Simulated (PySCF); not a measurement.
Compound: (H2In-mu-OMe)2, C2H10In2O2.
Bonds: In1–O4, In1–O9, O4–C5, O4–In6, In6–O9, O9–C10. Hydrogens: H2, H3 on In1; H11, H12, H13 on C5; H7, H8 on In6; H14, H15, H16 on C10.

Level of theory: PBE0-D3(BJ)/def2-SVP geometry optimisation, gas phase, def2 core potentials past Kr (PySCF 2.14.0).

Problem. How far are the bound atoms from In1?

Solution. 4 atoms: H3 1.717 Å, H2 1.724 Å, O4 2.170 Å, O9 2.170 Å. The nearest atom not counted as bound is H15, at 3.13 Å (others tie with it).

Problem. List the angles at In1.

Solution. 
```json
{"angle": "H2–In1–H3", "degrees": "135.0", "distance of the outer atoms (Å)": "3.18"}
{"angle": "H3–In1–O4", "degrees": "107.6", "distance of the outer atoms (Å)": "3.15"}
{"angle": "H3–In1–O9", "degrees": "107.5", "distance of the outer atoms (Å)": "3.15"}
{"angle": "H2–In1–O9", "degrees": "107.0", "distance of the outer atoms (Å)": "3.14"}
{"angle": "H2–In1–O4", "degrees": "107.0", "distance of the outer atoms (Å)": "3.14"}
{"angle": "O4–In1–O9", "degrees": "78.1", "distance of the outer atoms (Å)": "2.73"}
```

Problem. Describe the arrangement about In1 in numbers.

Solution. Angles from 78.1° to 135.0°; τ4 = (360° − α − β)/141° = 0.83 with α and β the two widest (0 for a square, 1 for a tetrahedron).

Problem. What are the other bond lengths?

Solution. O4–C5, O9–C10 1.402 Å; C5–H11 and 5 like bonds 1.105 Å.

Problem. Give some angles away from the centre.

Solution. In1–O4–C5 124.0°, In1–O4–In6 101.4°.

Problem. What are the rotational constants (commonest isotopes, rigid rotor)?

Solution. A = 1673, B = 711.2, C = 538.6 MHz: an asymmetric top.

Point group: near C2v, missed by 0.19 Å at most; the miss may be what the optimiser left on a soft mode (C2 holds within 0.08 Å). Charge 0, singlet. PBE0-D3(BJ)/def2-SVP frequencies: not computed here.

The run took 4.0 min of wall time on Arm Neoverse V1, one thread, shared host with 64 logical CPUs at a one-minute load of 16, and the process peaked at 0.64 GiB of memory. This is the geometry optimisation.

One conformer stands for the species.
